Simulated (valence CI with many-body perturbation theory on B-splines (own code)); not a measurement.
The numbers below are computed, except where a source is named.
## At⁴³⁺: magnetic and hyperfine properties of the levels

Level of theory: relativistic CI+MBPT: six valence electrons over a frozen Dirac-Fock core [Kr], a basis of 7 s, 7 p, 8 d, 6 f, 4 g, 1 h functions for each j, with the one-electron correlation potential Σ1, the two-electron term Σ2, the three-electron term Σ3, Breit, model QED; selected CI, second order for the rest, scaled by the run's own slope (own B-spline code, finite nucleus).

The last digits are not significant, and no measured levels were compared; by estimate large intervals hold to a few tenths of a per cent, small ones and those within an open d or f shell to about a per cent. Among the levels kept, up to 710 cm⁻¹ of a level comes from second order outside the variational space, and about a tenth of that is noise between levels of different J, which matters for small intervals. Only levels of the ground parity were solved; by the run's estimate the other parity begins above the list, which can be wrong where configurations are misplaced.

A/g_I is the dipole constant over the nuclear g factor μ/I (μ in nuclear magnetons, uniformly magnetised nucleus), B/Q the quadrupole constant per barn. Both hold the static response of the core; the bare values leave it out. Large factors of s and p1/2 electrons are usually good to 5 to 10 %; those of open d and f shells near neutrality can be off by tens of per cent, and small factors of p3/2, d and f electrons come from cancelling terms and can be off by a factor of two or in sign, in half-filled shells by more. B is blank for J = 1/2, where it vanishes, and for nearly pure S terms. Energies count from the lowest level. Levels with J = 0 are left out.

Levels are named by their leading jj configuration (3d3/2^4 stands for four electrons in 3d with j = 3/2), which in mixed levels can hold well under half, so a name can repeat and another be missing. Letters in brackets count levels of one name in rising energy.

| Level | E (cm⁻¹) | g | A/g_I (MHz) | A/g_I bare | B/Q (MHz/b) | B/Q bare |
| --- | --- | --- | --- | --- | --- | --- |
| (4d3/2^4 4d5/2^2) J=4 | 0 | 1.237 | 16000 | 16700 | 30600 | 29400 |
| (4d3/2^4 4d5/2^2) J=2 | 27505 | 1.257 | 15700 | 16500 | -18600 | -17900 |
| (4d3/2^3 4d5/2^3) J=3 [a] | 269250 | 1.341 | 9060 | 10200 | -128 | -211 |
| (4d3/2^3 4d5/2^3) J=4 [a] | 275060 | 1.184 | 17000 | 17500 | 28200 | 27300 |
| (4d3/2^3 4d5/2^3) J=1 [a] | 287320 | 1.261 | 16800 | 17600 | -11200 | -10700 |
| (4d3/2^3 4d5/2^3) J=5 | 306740 | 1.130 | 21100 | 21400 | 16000 | 15500 |
| (4d3/2^3 4d5/2^3) J=6 | 309440 | 1.103 | 23800 | 23900 | -31800 | -30900 |
| (4d3/2^3 4d5/2^3) J=2 [a] | 330040 | 0.990 | 29300 | 29000 | -22400 | -21500 |
| (4d3/2^3 4d5/2^3) J=3 [b] | 336440 | 1.064 | 25900 | 25900 | 5320 | 4970 |
| (4d3/2^3 4d5/2^3) J=1 [b] | 384800 | 1.236 | 9930 | 10600 | 23100 | 22300 |
| (4d3/2^3 4d5/2^3) J=4 [b] | 388580 | 1.052 | 26800 | 26800 | -26800 | -26000 |
| (4d3/2^3 4d5/2^3) J=2 [b] | 389160 | 1.122 | 22000 | 22200 | 42300 | 40800 |
| (4d3/2^3 4d5/2^3) J=3 [c] | 393900 | 1.061 | 26500 | 26500 | -36700 | -35400 |
| (4d3/2^2 4d5/2^4) J=2 [a] | 561650 | 1.436 | 917 | 2420 | -9040 | -8720 |
| (4d3/2^2 4d5/2^4) J=4 [a] | 586870 | 1.103 | 22400 | 22600 | 6820 | 6770 |
| (4d3/2^2 4d5/2^4) J=3 [a] | 595720 | 1.203 | 15600 | 16100 | -11400 | -11000 |
| (4d3/2^2 4d5/2^4) J=5 | 604180 | 1.092 | 24400 | 24500 | -22200 | -21400 |
| (4d3/2^2 4d5/2^4) J=6 | 619310 | 1.052 | 26500 | 26500 | -31200 | -30100 |
| (4d3/2^2 4d5/2^4) J=3 [b] | 626260 | 0.981 | 30500 | 30100 | -111 | -90.3 |
| (4d3/2^2 4d5/2^4) J=1 | 631060 | 0.987 | 30700 | 30300 | -10300 | -9980 |
| (4d3/2^2 4d5/2^4) J=4 [b] | 643910 | 1.045 | 27800 | 27700 | 518 | 406 |
| (4d3/2^2 4d5/2^4) J=2 [b] | 646380 | 1.050 | 27000 | 26900 | -21500 | -20900 |
| (4d3/2^2 4d5/2^4) J=2 [c] | 689770 | 0.895 | 36100 | 35400 | 1410 | 1420 |
| (4d3/2^2 4d5/2^4) J=4 [c] | 706880 | 1.157 | 19100 | 19500 | -34800 | -33500 |
| (4d3/2^2 4d5/2^4) J=2 [d] | 768060 | 1.028 | 27600 | 27400 | 33900 | 32800 |
| (4d3/2 4d5/2^5) J=1 | 881310 | 1.496 | -5080 | -3350 | -6550 | -6280 |
| (4d3/2 4d5/2^5) J=4 | 930370 | 1.032 | 27800 | 27600 | -8560 | -8000 |
| (4d3/2 4d5/2^5) J=2 | 948670 | 1.177 | 18700 | 19100 | -38600 | -37300 |
| (4d3/2 4d5/2^5) J=3 | 956410 | 1.066 | 25300 | 25300 | -33800 | -32600 |

The calculation behind this took 17 min (wall time) on one thread of Intel Xeon at 2.3 GHz. The host was shared, so the time is rough.
